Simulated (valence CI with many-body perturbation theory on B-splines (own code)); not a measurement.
**Md⁷⁹⁺: one-electron terms**

Computed by relativistic CI+MBPT: four valence electrons over a frozen Dirac-Fock core [Ar], radial functions for each j: 9 s, 9 p, 10 d, 8 f, 5 g, 3 h, 1 i, with the one-electron correlation potential Σ1 (screened to all orders), the two-electron term Σ2, the three-electron term Σ3, Breit, model QED; selected single and double excitations, second order for the rest (own B-spline code, finite nucleus).

The last digits are not significant, and no measured levels were compared; by estimate large intervals hold to a few tenths of a per cent, small ones and those within an open d or f shell to about a per cent. Only levels of the ground parity were solved; by the run's estimate the other parity begins above the list, which can be wrong where configurations are misplaced.

These are the spectroscopic orbitals of the CI (the correlating ones are not listed), shaped by the core and the other valence electrons. h is the expectation value of the core's Dirac-Fock operator, without the valence repulsion; Σ1 is computed up to l = 3 at one energy for each symmetry, that of its lowest orbital but kept below the first core excitation, so for empty shells it is not the orbital's own correlation shift; Breit and QED include the response of the core.

| Orbital | h (hartree) | Σ1 (cm⁻¹) | Breit (cm⁻¹) | QED (cm⁻¹) | ⟨r⟩ (bohr) |
| --- | --- | --- | --- | --- | --- |
| 4s1/2 | -267.5 | -10060 | 59350 | 46851 | 0.2372 |
| 5s1/2 | -163.88 | -3793 | 28012 | 22874 | 0.3875 |
| 6s1/2 | -110.57 | -1891 | 15129 | 12727 | 0.5759 |
| 4p1/2 | -262.19 | -12260 | 94288 | 8487 | 0.2304 |
| 5p1/2 | -161.25 | -4479 | 45495 | 4196 | 0.3825 |
| 6p1/2 | -109.09 | -2228 | 24460 | 2351 | 0.5725 |
| 4p3/2 | -238.64 | -10073 | 43493 | 9668 | 0.2552 |
| 5p3/2 | -149.71 | -3974 | 21790 | 4913 | 0.4133 |
| 6p3/2 | -102.6 | -2030 | 14300 | 2802 | 0.6097 |
| 3d3/2 | -425.16 | -24129 | 104327 | -4986 | 0.1118 |
| 4d3/2 | -231.98 | -12474 | 40658 | -1149 | 0.2372 |
| 5d3/2 | -146.48 | -4902 | 20074 | -453 | 0.3988 |
| 3d5/2 | -412.96 | -18260 | 56565 | 911 | 0.1169 |
| 4d5/2 | -227.14 | -10963 | 22224 | 992 | 0.2434 |
| 5d5/2 | -144.03 | -4193 | 10956 | 601 | 0.4064 |
| 4f5/2 | -221.5 | -30371 | 8217 | -1588 | 0.2128 |
| 5f5/2 | -141.41 | -11571 | 3624 | -747 | 0.3782 |
| 4f7/2 | -219.6 | -20493 | 2127 | -454 | 0.2158 |
| 5f7/2 | -140.41 | -7921 | 1177 | -171 | 0.3817 |
| 5g7/2 | -138.89 |  | 806 | -269 | 0.3379 |
| 5g9/2 | -138.38 |  | 58.1 | 28.4 | 0.3399 |

Among the shells of the start configuration 3d4, Σ1 is largest in size for 3d3/2, where it is 0.026 % of h.

Lowest root of each symmetry, sizes in configuration state functions:

```
J  Parity  Roots  Reference  Variational  Second order  Change by selected CI (cm⁻¹)  Change by second order (cm⁻¹)
0    even      1         19         1968          9427                        -17149                             -3
1    even      1         43         9474         12729                        -14286                             -6
2    even      1         61        13903         19026                        -16718                            -11
3    even      1         57        14841         22814                        -16787                            -12
4    even      1         48        14599         23020                        -15437                            -11
```

Cost: the calculation behind this needed 44 s of wall time on one thread of Arm Neoverse V1. The host was shared with other jobs, which can slow a run.
